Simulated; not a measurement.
Results of a calculation; reference values are marked as such.
Kinetic energies: the exact non-interacting value of the Kohn-Sham orbitals and orbital-free approximations, as 100 (|E| - |E exact|)/|E exact|, negative where the magnitude is too small. Species: Te4+ [Kr] 4d10 5s2; Lr41+ [Kr] 4d10 4f14 5s2. Code: a radial shooting solver on a logarithmic mesh with Libxc functionals. Model: non-relativistic Kohn-Sham, LDA (Slater exchange, Perdew-Wang correlation), spin-polarised, spherical densities, point nucleus. Every spin shell is full or empty, so the densities are truly spherical. Functionals are evaluated on that one density, not self-consistently.

| functional | Te4+ | Lr41+ |
|---|---|---|
| exact (hartree) | 6601.76 | 32683.4 |
| Thomas-Fermi | -5.24 | -4.32 |
| von Weizsacker | -58.98 | -66.45 |
| TF + vW | +35.78 | +29.22 |
| TF + vW/9 | -0.68 | -0.59 |
| TF + vW/5 | +2.97 | +2.39 |
| LC94 | +0.06 | +0.08 |
| APBEK | +0.11 | +0.10 |
| revAPBEK | +0.29 | +0.23 |
| Perdew 92 | -0.67 | -0.59 |
| Thakkar | -0.59 | -0.77 |
| LKT | +18.89 | +15.10 |
| PG1 | +14.83 | +11.79 |
| Ernzerhof | -0.41 | -0.39 |

Timing: of two timed runs behind this, the shorter took 0.19 s of wall time and the longer 0.2 s, on one thread (processor not recorded).
